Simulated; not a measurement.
`C=N[CH](F)[GeH3]` + `C=CN[SiH2]Cl` → `C=C[N]([GeH3])[SiH2]Cl` + `C=NCF`  (ligand exchange at a Ge–C bond)

Program: an electronic-structure code. Geometries: PBE0-D4/def2-TZVP. ΔE: electronic, gas phase. CCSD(T)/CBS is the MP2 limit (def2-TZVPP, def2-QZVPP) plus CCSD(T) − MP2 in def2-TZVPP, frozen cores. Functionals use def2-TZVPP. B3LYP here is the variant with VWN-RPA as its local correlation; programs differ in this. For Ge outer-core shells are correlated without core-valence functions, which leaves a few kJ/mol of doubt a bond. Scalar relativity is left out up to krypton. Each species was taken in one conformer, which may not be the lowest.

```tsv
level	ΔE (kJ/mol)	difference from CCSD(T)/CBS
PBE-D4	-42.4	12.7
r2SCAN-D4	-47.0	8.1
PBE0-D4	-47.5	7.6
ωB97M-V	-50.0	5.1
PBE	-36.9	18.2
PBE0	-42.6	12.5
B3LYP	-40.3	14.8
HF/def2-TZVPP	-54.1	1.0
MP2/def2-TZVPP	-60.7	-5.6
SCS-MP2/def2-TZVPP	-59.8	-4.7
CCSD/def2-TZVPP	-55.8	-0.7
CCSD(T)/def2-TZVPP	-56.9	-1.8
MP2/def2-QZVPP	-59.8	-4.7
SCS-MP2/def2-QZVPP	-58.8	-3.7
MP2/CBS(def2)	-58.9	-3.8
CCSD/CBS(def2)	-54.0	1.1
CCSD(T)/CBS	-55.1	0
```

Largest T1 diagnostic among the species: 0.012.

From PBE to PBE0 (25 % exact exchange), in def2-TZVPP and without D4, ΔE moves by −5.7 kJ/mol. The D4 term adds −9.0 kJ/mol with B3LYP and −5.0 kJ/mol with PBE0; it sums over pairs of atoms, weighted by their polarisabilities, and B3LYP, whose exchange is more repulsive, gets the larger term.

CCSD(T)/CBS has its own doubt, a few kJ/mol and more with outer-core shells, so smaller differences from it don't rank the levels.

Wall times of runs on species here (8 to 14 atoms): PBE0-D4/def2-TZVPP single point (4 runs), 1.7 to 9 s each on 2 to 4 threads, plus one NVIDIA H100 GPU for one of the runs; PBE0-D4/def2-TZVP vibrational analysis (2 runs), 68 to 85 s each on 2 to 4 threads. They ran on various AMD EPYC, Arm Neoverse and Intel Xeon processors (where recorded). Some hosts and some GPUs were shared, so the times are rough. The program was a development build.
